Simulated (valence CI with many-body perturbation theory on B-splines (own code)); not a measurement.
E1 transitions of Hs CII

Level of theory: relativistic CI+MBPT: five valence electrons over a frozen Dirac-Fock core [He], a basis of 9 s, 9 p, 8 d, 6 f, 3 g, 1 h functions for each j, with the one-electron correlation potential Σ1, the two-electron term Σ2, the three-electron term Σ3, Breit, model QED; selected CI, second order for the rest (own B-spline code, finite nucleus).

No measured spectrum was set against this ion. As an estimate, large intervals hold to a few tenths of a per cent, small ones and those within an open d or f shell to about a per cent. Among the levels kept, up to 1500 cm⁻¹ of a level comes from second order outside the variational space, and about a tenth of that is noise between levels of different J, which matters for small intervals.

Lines 101 to 150 of 271 in falling wavelength, among levels below 2288.3 Ry, chosen from the strongest by gf and those to the six lowest levels. Wavelengths and rates use the calculated energies. Electric multipoles are in the length gauge, E1 and E2 with the static RPA response of the core. Weak lines are less certain than strong ones. Lines between different terms over intervals too small for the method are left out, as are lines whose strength nearly cancels. The highest levels of a list are the least certain.

Levels are named by their leading jj configuration (3d3/2^4 stands for four electrons in 3d with j = 3/2), which in mixed levels can hold well under half, so a name can repeat and another be missing. Letters in brackets count levels of one name in rising energy.

| λ vac (Å) | Upper | Lower | A (s⁻¹) | S (a.u.) with core polarisation | S without |
| --- | --- | --- | --- | --- | --- |
| 1.261 | (2p1/2^2 2p3/2^3) J=3/2 | (2s 2p1/2^2 2p3/2^2) J=3/2 | 1.17e+15 | 4.64e-03 | 4.64e-03 |
| 1.261 | (2p1/2^2 2p3/2^3) J=3/2 | (2s 2p1/2^2 2p3/2^2) J=1/2 | 2.86e+14 | 1.13e-03 | 1.13e-03 |
| 1.261 | (2s 2p1/2 2p3/2^3) J=3/2 [b] | (2s^2 2p1/2 2p3/2^2) J=1/2 | 3.80e+14 | 1.50e-03 | 1.51e-03 |
| 1.260 | (2s 2p1/2 2p3/2^3) J=1/2 | (2s^2 2p1/2 2p3/2^2) J=1/2 | 3.94e+14 | 7.78e-04 | 7.79e-04 |
| 1.260 | (2s 2p1/2^2 2p3/2 3p3/2) J=5/2 [b] | (2s^2 2p1/2^2 3p3/2) J=3/2 | 6.50e+14 | 3.85e-03 | 3.86e-03 |
| 1.258 | (2p1/2 2p3/2^4) J=1/2 | (2s 2p1/2 2p3/2^3) J=1/2 | 7.79e+14 | 1.53e-03 | 1.53e-03 |
| 1.258 | (2p1/2 2p3/2^4) J=1/2 | (2s 2p1/2 2p3/2^3) J=3/2 [b] | 1.58e+15 | 3.10e-03 | 3.11e-03 |
| 1.258 | (2s 2p1/2^2 2p3/2 3p1/2) J=1/2 | (2s^2 2p1/2^2 3p1/2) J=1/2 | 7.90e+14 | 1.55e-03 | 1.55e-03 |
| 1.258 | (2s 2p1/2^2 2p3/2 3p1/2) J=3/2 [b] | (2s^2 2p1/2^2 3p1/2) J=1/2 | 8.28e+14 | 3.25e-03 | 3.26e-03 |
| 1.257 | (2s 2p1/2^2 2p3/2 3d3/2) J=3/2 [b] | (2s^2 2p1/2^2 3d3/2) J=3/2 | 7.95e+14 | 3.12e-03 | 3.12e-03 |
| 1.257 | (2s 2p1/2^2 2p3/2 3s) J=1/2 | (2s^2 2p1/2^2 3s) J=1/2 | 7.73e+14 | 1.52e-03 | 1.52e-03 |
| 1.257 | (2s 2p1/2^2 2p3/2 3d3/2) J=5/2 [b] | (2s^2 2p1/2^2 3d3/2) J=3/2 | 7.89e+14 | 4.64e-03 | 4.65e-03 |
| 1.256 | (2s^2 2p1/2 2p3/2 3d5/2) J=5/2 [b] | (2s^2 2p1/2^2 3p3/2) J=3/2 | 1.14e+14 | 6.70e-04 | 6.71e-04 |
| 1.256 | (2s 2p3/2^4) J=1/2 | (2s^2 2p3/2^3) J=3/2 | 1.20e+15 | 2.34e-03 | 2.34e-03 |
| 1.256 | (2s 2p1/2^2 2p3/2 3p3/2) J=1/2 [b] | (2s^2 2p1/2^2 3p3/2) J=3/2 | 5.14e+14 | 1.00e-03 | 1.00e-03 |
| 1.255 | (2s 2p1/2^2 2p3/2 3p3/2) J=3/2 [b] | (2s^2 2p1/2^2 3p3/2) J=3/2 | 6.25e+14 | 2.44e-03 | 2.44e-03 |
| 1.255 | (2s 2p1/2^2 2p3/2 3d3/2) J=1/2 [b] | (2s^2 2p1/2^2 3d3/2) J=3/2 | 8.11e+14 | 1.58e-03 | 1.58e-03 |
| 1.254 | (2s 2p1/2^2 2p3/2 3s) J=3/2 [b] | (2s^2 2p1/2^2 3s) J=1/2 | 7.34e+14 | 2.86e-03 | 2.86e-03 |
| 1.253 | (2s 2p1/2^2 2p3/2^2) J=1/2 | (2s^2 2p1/2^2 2p3/2) J=3/2 | 6.15e+14 | 1.19e-03 | 1.20e-03 |
| 1.253 | (2s^2 2p1/2 2p3/2 3d5/2) J=3/2 [b] | (2s^2 2p1/2^2 3p3/2) J=3/2 | 8.19e+13 | 3.18e-04 | 3.18e-04 |
| 1.253 | (2s 2p1/2^2 2p3/2^2) J=3/2 | (2s^2 2p1/2^2 2p3/2) J=3/2 | 1.20e+15 | 4.66e-03 | 4.66e-03 |
| 1.251 | (2s^2 2p1/2 2p3/2 3d5/2) J=1/2 | (2s^2 2p1/2^2 3p3/2) J=3/2 | 2.25e+14 | 4.34e-04 | 4.35e-04 |
| 1.247 | (2s 2p1/2 2p3/2^3) J=3/2 [b] | (2s^2 2p1/2 2p3/2^2) J=5/2 | 9.71e+14 | 3.72e-03 | 3.72e-03 |
| 1.245 | (2s 2p1/2 2p3/2^3) J=3/2 [b] | (2s^2 2p1/2 2p3/2^2) J=3/2 | 5.71e+13 | 2.18e-04 | 2.18e-04 |
| 1.245 | (2s 2p1/2 2p3/2^3) J=1/2 | (2s^2 2p1/2 2p3/2^2) J=3/2 | 1.02e+15 | 1.95e-03 | 1.95e-03 |
| 1.237 | (2p1/2^2 2p3/2^3) J=3/2 | (2s 2p1/2^2 2p3/2^2) J=5/2 | 3.11e+14 | 1.16e-03 | 1.16e-03 |
| 1.225 | (2s^2 2p1/2^2 4d3/2) J=3/2 | (2s^2 2p1/2^2 3p1/2) J=1/2 | 4.10e+14 | 1.49e-03 | 1.49e-03 |
| 1.216 | (2s^2 2p1/2^2 5s) J=1/2 | (2s^2 2p1/2^2 3p3/2) J=3/2 | 1.65e+14 | 2.93e-04 | 2.93e-04 |
| 1.208 | (2s^2 2p1/2^2 4p3/2) J=3/2 | (2s^2 2p1/2^2 3s) J=1/2 | 9.54e+13 | 3.32e-04 | 3.32e-04 |
| 1.135 | (2s^2 2p1/2^2 3p3/2) J=3/2 | (2s 2p1/2^2 2p3/2^2) J=1/2 | 2.22e+10 | 6.40e-08 | 6.40e-08 |
| 1.116 | (2s^2 2p1/2^2 3p3/2) J=3/2 | (2s 2p1/2^2 2p3/2^2) J=5/2 | 9.09e+10 | 2.49e-07 | 2.49e-07 |
| 0.7212 | (2s^2 2p1/2^2 4p1/2) J=1/2 | (2s 2p1/2^2 2p3/2^2) J=1/2 | 3.03e+11 | 1.12e-07 | 1.12e-07 |
| 0.7144 | (2s^2 2p1/2 2p3/2 3p1/2) J=3/2 [a] | (2s 2p1/2^2 2p3/2^2) J=1/2 | 2.43e+11 | 1.75e-07 | 1.75e-07 |
| 0.7098 | (2s^2 2p1/2 2p3/2 3p1/2) J=3/2 [b] | (2s 2p1/2^2 2p3/2^2) J=1/2 | 4.35e+12 | 3.07e-06 | 3.07e-06 |
| 0.7066 | (2s^2 2p1/2 2p3/2 3p1/2) J=3/2 [a] | (2s 2p1/2^2 2p3/2^2) J=5/2 | 2.88e+11 | 2.01e-07 | 2.00e-07 |
| 0.7064 | (2s^2 2p1/2 2p3/2 3p1/2) J=5/2 | (2s 2p1/2^2 2p3/2^2) J=5/2 | 7.35e+11 | 7.68e-07 | 7.67e-07 |
| 0.7022 | (2s^2 2p1/2 2p3/2 3p1/2) J=3/2 [b] | (2s 2p1/2^2 2p3/2^2) J=5/2 | 5.68e+12 | 3.88e-06 | 3.88e-06 |
| 0.6970 | (2s 2p1/2^2 2p3/2 3s) J=3/2 [a] | (2s 2p1/2^2 2p3/2^2) J=1/2 | 5.86e+14 | 3.91e-04 | 3.91e-04 |
| 0.6961 | (2s^2 2p1/2^2 4s) J=1/2 | (2s^2 2p1/2 2p3/2^2) J=1/2 | 5.70e+12 | 1.90e-06 | 1.90e-06 |
| 0.6940 | (2s^2 2p1/2 2p3/2 3s) J=3/2 [a] | (2s^2 2p1/2 2p3/2^2) J=1/2 | 2.54e+12 | 1.68e-06 | 1.67e-06 |
| 0.6933 | (2s^2 2p1/2 2p3/2 3s) J=1/2 | (2s^2 2p1/2 2p3/2^2) J=1/2 | 5.93e+14 | 1.95e-04 | 1.95e-04 |
| 0.6930 | (2s^2 2p1/2 2p3/2 3s) J=3/2 [b] | (2s^2 2p1/2 2p3/2^2) J=1/2 | 5.96e+14 | 3.92e-04 | 3.91e-04 |
| 0.6926 | (2s 2p1/2^2 2p3/2 3s) J=1/2 | (2s 2p1/2^2 2p3/2^2) J=3/2 | 1.49e+15 | 4.88e-04 | 4.87e-04 |
| 0.6925 | (2s 2p1/2^2 2p3/2 3s) J=1/2 | (2s 2p1/2^2 2p3/2^2) J=1/2 | 6.09e+14 | 2.00e-04 | 2.00e-04 |
| 0.6918 | (2s 2p1/2^2 2p3/2 3s) J=5/2 | (2s 2p1/2^2 2p3/2^2) J=5/2 | 8.42e+14 | 8.25e-04 | 8.25e-04 |
| 0.6917 | (2s 2p1/2^2 2p3/2 3s) J=3/2 [b] | (2s 2p1/2^2 2p3/2^2) J=3/2 | 7.96e+14 | 5.20e-04 | 5.20e-04 |
| 0.6914 | (2s^2 2p1/2^2 4s) J=1/2 | (2s^2 2p1/2 2p3/2^2) J=3/2 | 1.42e+13 | 4.63e-06 | 4.63e-06 |
| 0.6913 | (2s^2 2p1/2^2 3s) J=1/2 | (2s^2 2p1/2^2 2p3/2) J=3/2 | 1.78e+15 | 5.80e-04 | 5.80e-04 |
| 0.6899 | (2s^2 2p1/2 2p3/2 3s) J=3/2 [a] | (2s^2 2p1/2 2p3/2^2) J=5/2 | 1.41e+14 | 9.16e-05 | 9.16e-05 |
| 0.6897 | (2s 2p1/2^2 2p3/2 3s) J=3/2 [a] | (2s 2p1/2^2 2p3/2^2) J=5/2 | 1.35e+15 | 8.73e-04 | 8.72e-04 |

The calculation behind this took 2.7 min (wall time) on one thread of Arm Neoverse V2. The host was shared with other jobs, which can slow a run.
